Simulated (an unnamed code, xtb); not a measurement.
One start relaxed at several levels (xtb for GFN2-xTB, else the unnamed code in def2-TZVP; the unnamed code runs unrestricted): Al3Si, start arrangement: planar ring, atoms in the order Al-Al-Al-Si.

```xyz
4

Al    -0.0867     1.2089    -1.1096
Al    -1.5604     0.2831     0.4304
Al     0.0867    -1.2089     1.1096
Si     1.5604    -0.2831    -0.4304
```
Charge 0, spin multiplicity 2.

The start has about C2v symmetry, which a relaxation tends to keep; saddle points are then followed down their imaginary modes, and whether a run stops on one can hang on numerical noise. Bonds are judged by distance (1.2 times the sum of covalent radii, 1.32 for bridging hydrogen, 1.5 where pieces are held stiffly; atoms across a flat four-ring of two O, N, S or halogen bridges, and doubly bridged s-block atoms, are not joined).

The multiplicity alone is fixed; the levels may sit in different spatial states.

```
level              first stationary point  lowering from it (kcal/mol)                                                                            final structure  point group  Al–Al bonds (Å)  Al–Si bonds (Å)  lowest mode (cm⁻¹)  rough cost (core-s, shared machine)
----------  -----------------------------  ---------------------------  -----------------------------------------------------------------------------------------  -----------  ---------------  ---------------  ------------------  -----------------------------------
GFN2-xTB    first-order saddle, 119i cm⁻¹                          0.0   planar, 5 bonds (1 Al with 2 neighbours, 2 Al with 3 neighbours, 1 Si with 2 neighbours)          C2v   2.631 to 2.643            2.399                  74                                    -
PBE-D3(BJ)                        minimum                          0.0  network as at the start; planar, 4 bonds (3 Al with 2 neighbours, 1 Si with 2 neighbours)          C2v            2.568            2.375                  90                                  300
```

The multiplicity was held at 2; other spin states were not compared, and one may lie lower.
GFN2-xTB: This xTB method has no spin polarisation; the multiplicity only sets the occupations.
GFN2-xTB: The exactly planar C2v structure is the saddle. The minimum, barely lower, is folded slightly about the Al–Al diagonal (strictly Cs) and counts as planar and C2v in the table only within tolerance.
PBE-D3(BJ): Another start of this set ends 0.58 kcal/mol lower at this level (planar, 5 bonds (2 Al with 2 neighbours, 1 Al with 3 neighbours, 1 Si with 3 neighbours); C2v).
PBE-D3(BJ): At the end point <S²> = 0.77.
